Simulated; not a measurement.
Reactions of Cl3F2HSi2 (`F[Si](F)(Cl)[SiH](Cl)Cl`).

Isolated molecules relaxed with PBE0-D4/def2-TZVP; ΔE leaves out vibrations. CCSD(T)/CBS adds triple-zeta CCSD(T) − MP2 to the extrapolated MP2 energy (def2 sets, frozen cores). Small cases extrapolate CCSD(T) itself. Functionals use def2-TZVPP. No spin–orbit coupling; open shells (•) take unrestricted orbitals. Spin–orbit coupling would lower the free atoms: a little for Cl, F, Si. Elements past krypton have def2 core potentials. Bonds to Ge, I are less sure, by a few kJ/mol each and by 10 to 20 or more in all where they break to atoms, as the def2 sets lack core-valence functions. Scalar relativity is left out up to krypton. One conformer a species, not always the lowest.

```
                                                                                   reaction  CCSD(T)/CBS(def2) (kcal/mol)
                      `F[Si](F)(Cl)[SiH](Cl)Cl` + CH₃SH → `CS[Si](F)(F)Cl` + dichlorosilane                         -18.4
             `F[Si](F)(Cl)[SiH](Cl)Cl` + `O[SiH2]O` → `O[SiH2]O[SiH](Cl)Cl` + `F[SiH](F)Cl`                         -35.1
                                     `F[Si](F)(Cl)[SiH](Cl)Cl` → `Cl[Si]Cl` + `F[SiH](F)Cl`                          30.6
`F[Si](F)(Cl)[SiH](Cl)Cl` + `[SH][GeH2][Cl]` → `F[Si](F)(Cl)[S][GeH2][Cl]` + dichlorosilane                             ?
                          `F[Si](F)(Cl)[SiH](Cl)Cl` + HI → `F[Si](F)(Cl)I` + dichlorosilane                             ?
                                     `F[Si](F)(Cl)[SiH](Cl)Cl` → `F[Si]F` + trichlorosilane                          32.6
                           `F[Si](F)(Cl)[SiH](Cl)Cl` + H₂O → `O[SiH](Cl)Cl` + `F[SiH](F)Cl`                         -30.1
                   `F[Si](F)(Cl)[SiH](Cl)Cl` + SiH₄ → `F[Si](F)([SiH3])Cl` + dichlorosilane                          -2.4
           `F[Si](F)(Cl)[SiH](Cl)Cl` + `S[SiH2]Cl` → `Cl[SiH2]S[SiH](Cl)Cl` + `F[SiH](F)Cl`                             ?
                                      `F[Si](F)(Cl)[SiH](Cl)Cl` → 3 Cl• + 2 F• + H• + 2 Si•                         706.1
```

Task: Fill in the missing values. (An estimate is asked.)

Result: Computed: `F[Si](F)(Cl)[SiH](Cl)Cl` + `[SH][GeH2][Cl]` → `F[Si](F)(Cl)[S][GeH2][Cl]` + dichlorosilane: -18.5 kcal/mol; `F[Si](F)(Cl)[SiH](Cl)Cl` + HI → `F[Si](F)(Cl)I` + dichlorosilane: -21.4 kcal/mol; `F[Si](F)(Cl)[SiH](Cl)Cl` + `S[SiH2]Cl` → `Cl[SiH2]S[SiH](Cl)Cl` + `F[SiH](F)Cl`: -19.9 kcal/mol.

Largest T1 diagnostic: 0.015, for `F[Si]F`.

Extrapolated directly: `F[Si](F)(Cl)[SiH](Cl)Cl` → `F[Si]F` + trichlorosilane; `F[Si](F)(Cl)[SiH](Cl)Cl` → 3 Cl• + 2 F• + H• + 2 Si•.

Wall-clock times of runs on species here (2 to 10 atoms): PBE0-D4/def2-TZVPP single point (20 runs), 0.2 to 8.5 s each on 2 to 4 threads, plus one NVIDIA H100 GPU for 4 of the runs; CCSD(T)/def2-TZVPP single point (20 runs), 0.3 s to 4.4 min each on 2 to 4 threads, plus one NVIDIA H100 GPU for 6 of the runs; PBE0-D4/def2-TZVP relaxation (20 runs), 0.8 to 54 s each on 2 to 4 threads, plus one NVIDIA H100 GPU for 4 of the runs; PBE0-D4/def2-TZVP vibrational analysis (15 runs), 0.8 s to 3 min each on 2 to 4 threads. They ran on various AMD EPYC, Arm Neoverse and Intel Xeon processors (where recorded). Some hosts and some GPUs were shared with other jobs. The program was a development build.
